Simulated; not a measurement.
Q: Successive ionisation energies (eV) of one element, from differences of total energies of ions in their ground configurations, starting at charge 66: 7819.8, 7963.9, 8108.4, 8253.0, 9084.0, 9242.4, 9586.5, 9731.9, 20713, 21100, 21489, 21879, 24962, 25420, 26086, 26438, 105630, 107034. All-electron calculation, Dirac Kohn-Sham, PBE, spin-unpolarised, spherical densities, finite nucleus; open shells fill j = l - 1/2 first; Fermi nuclear charge, rms radius 5.5628 fm. Program: a radial shooting solver on a logarithmic mesh with Libxc functionals. Which element is it?

A: Polonium (Z = 84). The first species listed is Po66+ in [Ar], the last Po83+ in 1s1.

Time and hardware: 18 timed runs behind this needed 0.02 to 0.07 s of wall time each (median 0.04 s), on one thread (processor not recorded).
